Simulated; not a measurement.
Reactions of FHMgO (`[OH][Mg][F]`).

Program: an electronic-structure code. Geometries: PBE0-D4/def2-TZVP. ΔE: electronic, gas phase. CCSD(T)/CBS adds triple-zeta CCSD(T) − MP2 to the extrapolated MP2 energy (def2 sets, frozen cores). This one scheme is used for every species. Double bonds are as drawn, so ΔE can hold a change between cis and trans. DFT in def2-TZVPP. Elements past krypton have def2 core potentials. For Br, Ga, Ge, In, Mg outer-core shells are correlated without core-valence functions, which leaves a few kJ/mol of doubt a bond. Scalar relativity is left out up to krypton. Each species was taken in one conformer, which may not be the lowest.

```csv
reaction,CCSD(T)/CBS(def2) (kJ/mol)
`[OH][Mg][F]` + `C[CH](C)[MgH]` → `C[CH](C)[Mg][OH]` + `[F][MgH]`,-14
`[OH][Mg][F]` + `CC1(S)[SiH2]S1` → `[OH][Mg][SH]` + `CC1(F)[SiH2]S1`,87
`[OH][Mg][F]` + `C[O][Ge][NH2]` → `C[O][Mg][F]` + `[NH2][Ge][OH]`,?
`[OH][Mg][F]` + `CO/C(C)=C\F` → `C[O][Mg][OH]` + `C/C(F)=C\F`,86
`[OH][Mg][F]` + H₂S → `[F][Mg][SH]` + H₂O,?
`[OH][Mg][F]` + `[SiH3][O][In]([Cl])[Cl]` → `[OH][Mg][Cl]` + `[F][In]([Cl])[O][SiH3]`,?
`[OH][Mg][F]` + `CCC(C)O` → `[CH3][Mg][F]` + `CCC(O)O`,134
`[OH][Mg][F]` + `[F][Ga]([Cl])[Br]` → `[F][Mg][Br]` + `[OH][Ga]([F])[Cl]`,-22
`[OH][Mg][F]` + `C#C[SiH2]CN` → `[NH2][Mg][F]` + `C#C[SiH2]CO`,83
`[OH][Mg][F]` + `CB(C)[SiH3]` → `[OH][MgH]` + `CB([SiH3])CF`,274
```

**Question.** Fill in the missing values. (An estimate is asked.)

**Answer.** The program gave: `[OH][Mg][F]` + `C[O][Ge][NH2]` → `C[O][Mg][F]` + `[NH2][Ge][OH]`: +9.2 kJ/mol; `[OH][Mg][F]` + H₂S → `[F][Mg][SH]` + H₂O: -14.6 kJ/mol; `[OH][Mg][F]` + `[SiH3][O][In]([Cl])[Cl]` → `[OH][Mg][Cl]` + `[F][In]([Cl])[O][SiH3]`: +40.2 kJ/mol.

Largest T1 diagnostic: 0.015, for `[F][In]([Cl])[O][SiH3]`.

Wall-clock times of runs on species here (3 to 15 atoms): PBE0-D4/def2-TZVPP single point (31 runs), 0.2 to 13 s each; PBE0-D4/def2-TZVP vibrational analysis (25 runs), 0.8 s to 5.2 min each. They ran on 2 to 4 threads of various AMD EPYC, Arm Neoverse and Intel Xeon processors (where recorded). Some hosts were shared, and the program was a development build.
